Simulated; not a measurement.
Q: All-electron atom: Rn+ in [Hg] 6p5. Calculated with a radial shooting solver on a logarithmic mesh with Libxc functionals: Dirac Kohn-Sham, PBE, spin-unpolarised, spherical densities, finite nucleus; open shells are shared between the two j in proportion to 2j + 1; Fermi nuclear charge, rms radius 5.6915 fm. Some entries of the table are withheld. Estimate them.

orbital     occ.  eigenvalue (eV)  <r> (bohr)
1s1/2          2        -98364.60     0.01505
2s1/2          2        -17903.49     0.06253
2p1/2          2        -17235.48     0.05103
2p3/2          4        -14485.05     0.06045
3s1/2          2        -4397.164      0.1626
3p1/2          2        -4091.862      0.1532
3p3/2          4        -3469.802      0.1703
3d3/2          4              (1)      0.1475
3d5/2          6              (2)      0.1526
4s1/2          2        -1055.127      0.3565
4p1/2          2        -920.1296      0.3563
4p3/2          4        -763.7775      0.3915
4d3/2          4        -544.4478      0.3924
4d5/2          6        -515.3141      0.4034
4f5/2          6        -229.0478      0.4044
4f7/2          8        -222.0069      0.4102
5s1/2          2        -209.9338         (3)
5p1/2          2        -160.9719      0.8115
5p3/2          4        -128.2994      0.8954
5d3/2          4         -57.9760       1.057
5d5/2          6         -53.5496       1.091
6s1/2          2         -30.5717       1.841
6p1/2    1.66667         -18.8373       2.150
6p3/2    3.33333         -14.8802       2.436

A: 
(1) 3d3/2 eigenvalue (eV): -2970.641
(2) 3d5/2 eigenvalue (eV): -2840.389
(3) 5s1/2 <r> (bohr): 0.7698

The calculation behind this took 0.18 s on one thread (processor not recorded).
